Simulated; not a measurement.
Harmonic frequencies (cm⁻¹) at PBE0-D4/def2-TZVP from the program: 192, 231, 249, 274, 302, 326, 344, 351, 403, 423, 439, 476, 748, 775, 817, 837, 852, 875, 967, 979, 1572, 1577, 1585, 3602, 3619, 3629, 3694, 3717, 3728, 3933.

Each molecule was computed in one conformer, which needn't be the lowest.

(1) Which molecule is it?
A. `C[SiH](C)Br`
B. `C[SiH](O)O`
C. `C=CC[SiH3]`
D. `N[Si](N)(N)O`

## Answers

(1) D.

Wall-clock times of runs on species here: PBE0-D4/def2-TZVP vibrational analysis (4 runs), 1.9 to 3.1 min each. They ran on 2 to 4 threads of various Arm Neoverse and Intel Xeon processors (where recorded). Some shared hosts; development build.
